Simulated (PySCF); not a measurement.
Magnetisability: SMILES N#C/C=C/C[N+]#CCS, [C6H7N2S]+, charge +1

Geometry (Å), atoms numbered from 1 in this order:
```xyz
16

N    -3.227    2.743   -1.381
C    -2.825    1.968   -0.642
C    -2.313    1.027    0.281
C    -1.535    0.021   -0.107
C    -0.993   -1.013    0.846
N     0.389   -1.093    0.735
C     1.519   -1.029    0.506
C     2.871   -0.843    0.167
S     2.854    0.812   -0.686
H    -2.607    1.183    1.312
H    -1.270   -0.109   -1.147
H    -1.401   -2.005    0.611
H    -1.237   -0.769    1.885
H     3.543   -0.848    1.026
H     3.202   -1.586   -0.565
H     3.022    1.550    0.415
```

Total charge +1.

Computed, not measured: PySCF, GIAO CAM-B3LYP/pcSseg-1 magnetisability, rotational g tensor and spin-rotation constants, non-relativistic, gas phase. Geometry: GFN2-xTB.

For an ion the centre-of-mass motion in the field is neglected.

Q: How diamagnetic is it, and how anisotropic?

A: Isotropic -1369 × 10⁻³⁰ J/T², or -82.4 × 10⁻⁶ cm³/mol; principal values -1483, -1425, -1199 × 10⁻³⁰ J/T², anisotropy 260 × 10⁻³⁰ J/T² (root of half the summed squared differences of the principal values). The susceptibility is in cgs units.

Q: Split it along the inertial axes a, b, c into diamagnetic and paramagnetic parts about the centre of mass, with the quadrupole moment.

A: 
```csv
axis,χ (10⁻⁶ cm³/mol),diamagnetic (10⁻⁶ cm³/mol),paramagnetic (10⁻⁶ cm³/mol),summed x² of all electrons (Å²),quadrupole Θ (D Å)
a,-85.1,-649.1,564.0,451.5,+9.53
b,-88.3,-2006.0,1917.6,131.6,-3.90
c,-73.9,-2473.8,2399.9,21.4,-5.63
```
Anisotropies 2χaa − χbb − χcc = -8.0 and 2χbb − χaa − χcc = -17.7 × 10⁻⁶ cm³/mol. Θ is traceless in Buckingham's convention.

Q: And the rotational g tensor?

A: 
| axis | rotational constant (GHz) | g | nuclear part | electronic part |
| --- | --- | --- | --- | --- |
| a | 2.1171 | -0.0049 | 0.5561 | -0.5610 |
| b | 0.5897 | +0.0017 | 0.5330 | -0.5313 |
| c | 0.4724 | -0.0016 | 0.5310 | -0.5326 |

Asymmetric top; isotopes 12C, 1H, 14N, 32S; no vibrational averaging.

Cost: the PySCF run behind this (16 atoms in its input) took 59 s of wall time on one thread of Arm Neoverse V1, with a peak memory of 1 GiB. The host was shared with other jobs, which can slow a run.
